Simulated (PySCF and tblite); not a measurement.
The numbers below are computed, except where a source is named.
5 constitutional isomers of C₄H₇N₃O:

| isomer | SMILES |
| --- | --- |
| A | [CH3:1][CH2:2][O:3][c:4]1[n:5][cH:6][nH:7][n:8]1 |
| B | [CH3:1][n:2]1[cH:3][n:4][c:5]([CH2:6][OH:7])[n:8]1 |
| C | [CH3:1][O:2][c:3]1[n:4][nH:5][cH:6][c:7]1[NH2:8] |
| D | [CH3:1][O:2][c:3]1[n:4][cH:5][n:6][n:7]1[CH3:8] |
| E | [CH3:1][C@H:2]([OH:3])[c:4]1[n:5][cH:6][nH:7][n:8]1 |

Each isomer is a Boltzmann average at 298.15 K over at most 4 conformers: GFN2-xTB geometries, energies CAM-B3LYP/pcSseg-1 (IEF-PCM, tetrahydrofuran) (D3(BJ) added where defined), GIAO shieldings CAM-B3LYP/pcSseg-1 (IEF-PCM, tetrahydrofuran), GFN2-xTB thermal terms. Programs: PySCF with density fitting and tblite.

**Question.** What shifts does each isomer give (ppm)?

**Answer.** 
A: ¹H (against TMS): 8.01 (H6, 1H), 4.47 (H2, 2H), 1.57 (H1, 3H). ¹³C (against TMS): 180.4 (C4), 153.4 (C6), 69.7 (C2), 17.1 (C1).

B: ¹H (against TMS): 8.06 (H3, 1H), 5.23 (H6, 2H), 4.12 (H1, 3H). ¹³C (against TMS): 174.7 (C5), 155.8 (C3), 64.3 (C6), 37.7 (C1).

C: ¹H (against TMS): 7.20 (H6, 1H), 4.15 (H1, 3H). ¹³C (against TMS): 164.9 (C3), 126.9 (C7), 123.5 (C6), 58.5 (C1).

D: ¹H (against TMS): 7.56 (H5, 1H), 4.34 (H1, 3H), 3.86 (H8, 3H). ¹³C (against TMS): 173.3 (C3), 156.1 (C5), 60.6 (C1), 33.9 (C8).

E: ¹H (against TMS): 8.27 (H6, 1H), 5.11 (H2, 1H), 1.48 (H1, 3H). ¹³C (against TMS): 178.3 (C4), 154.1 (C6), 70.6 (C2), 31.0 (C1). H not on carbon is left out.

H on N, O and S are left out: they exchange, and hydrogen bonds move them by several ppm. Shifts are unscaled: against experiment ¹³C can be off by 15 ppm or more and ¹H by 0.8 ppm. At least one structure keeps an imaginary mode at the tight-binding level. The search found a single conformer for at least one isomer; other rotamers may be missing.

Run time: the calculation behind this (15 atoms in its input) took 7.6 min on one thread of AMD EPYC 7B13, with a peak memory of 1.1 GiB. The host was shared, so the time is rough.
